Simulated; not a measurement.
Consider the formal exchange of groups at the Si–C bond: `[SiH3][SiH2]CS` + `C=CNCF` → `FCN[SiH2][SiH3]` + `C=CCS`.

Calculated with an electronic-structure code (gas phase, PBE0-D4/def2-TZVP geometries, no zero-point term in ΔE). CBS: MP2 limit from def2 TZ/QZ plus the TZ coupled-cluster correction, frozen cores. DFT in def2-TZVPP. B3LYP here is the variant with VWN-RPA as its local correlation; programs differ in this. Each species was taken in one conformer, which may not be the lowest.

`[SiH3][SiH2]CS`:

Z-matrix (Å, degrees):
```
Si
Si 1 2.344
H 1 1.488 2 110.8
H 1 1.489 2 110.3 3 120.2
H 1 1.489 2 110.4 3 -120.3
C 2 1.883 1 111.4 3 179.8
H 2 1.487 1 110.2 3 -58.8
H 2 1.491 1 109.3 3 60.2
S 6 1.813 2 112.1 1 -177.9
H 6 1.092 2 112.0 1 -52.8
H 6 1.093 2 109.1 1 65.8
H 9 1.343 6 97.3 2 49.6
```

`C=CNCF`:

Z-matrix (Å, degrees):
```
C
F 1 1.399
N 1 1.398 2 113.4
H 1 1.093 2 106.4 3 -120.8
H 1 1.091 2 106.5 3 121.0
C 3 1.385 1 122.3 2 -72.4
H 3 1.005 1 116.7 2 82.0
C 6 1.331 3 126.9 1 -0.3
H 6 1.086 3 112.9 1 -177.7
H 8 1.081 6 119.5 3 -174.8
H 8 1.082 6 122.8 3 5.9
```

`FCN[SiH2][SiH3]`:

Z-matrix (Å, degrees):
```
C
N 1 1.403
F 1 1.405 2 112.7
H 1 1.093 2 110.4 3 -118.2
H 1 1.092 2 111.4 3 118.9
Si 2 1.743 1 122.2 3 72.6
H 2 1.009 1 113.5 3 -76.9
Si 6 2.347 2 114.5 1 -64.9
H 6 1.490 2 106.9 1 56.4
H 6 1.488 2 106.1 1 173.4
H 8 1.488 6 110.1 2 -54.0
H 8 1.491 6 110.1 2 -173.4
H 8 1.487 6 110.7 2 66.5
```

`C=CCS`:

```xyz
10

C     1.129    1.147    0.475
C    -0.035    0.529    0.338
C    -0.188   -0.901   -0.040
S    -1.021   -1.140   -1.643
H     2.068    0.627    0.312
H     1.187    2.193    0.752
H    -0.959    1.080    0.503
H     0.788   -1.377   -0.158
H    -0.739   -1.462    0.719
H    -2.228   -0.695   -1.260
```

| level | ΔE (kcal/mol) |
| --- | --- |
| PBE0-D4 | -9.8 |
| ωB97M-V | -11.6 |
| PBE | -9.0 |
| r2SCAN | -10.3 |
| PBE0 | -9.8 |
| B3LYP | -11.6 |
| HF/CBS(def2) | -14.9 |
| MP2/CBS(def2) | -12.6 |

Problem. What does CCSD(T)/CBS give? (Best estimate.)

Solution. Computed: -12.6 kcal/mol. The listed levels differ from it by 2.8, 1.0, 3.6, 2.3, 2.8, 1.0, -2.3, 0.0 kcal/mol.

Largest T1 diagnostic among the species: 0.012.

From PBE to PBE0 (25 % exact exchange), in def2-TZVPP and without D4, ΔE moves by −0.8 kcal/mol. In def2-TZVPP, CCSD(T) changes the Hartree–Fock value by +2.1 kcal/mol (the triples alone add +0.4 kcal/mol) and MP2 changes it by +2.0 kcal/mol.

CCSD(T)/CBS has its own doubt, a few kJ/mol and more with outer-core shells, so smaller differences from it don't rank the levels.

Wall-clock times of runs on species here (10 to 13 atoms): PBE0-D4/def2-TZVPP single point (4 runs), 1.9 to 4.8 s each on 2 to 4 threads; B97M-V/def2-TZVPP single point, 4.9 s on 2 threads; wB97M-V/def2-TZVPP single point (4 runs), 6.5 to 18 s each on 2 to 4 threads; PBE0-D4/def2-TZVP relaxation (4 runs), 14 to 89 s each on 2 to 4 threads; CCSD(T)/def2-TZVPP single point (4 runs), 33 s to 5.8 min each on 2 to 4 threads; PBE0-D4/def2-TZVP vibrational analysis, 87 s on 2 threads. They ran on various Arm Neoverse and Intel Xeon processors (where recorded). Some hosts were shared, so the times are rough. The program was a development build.
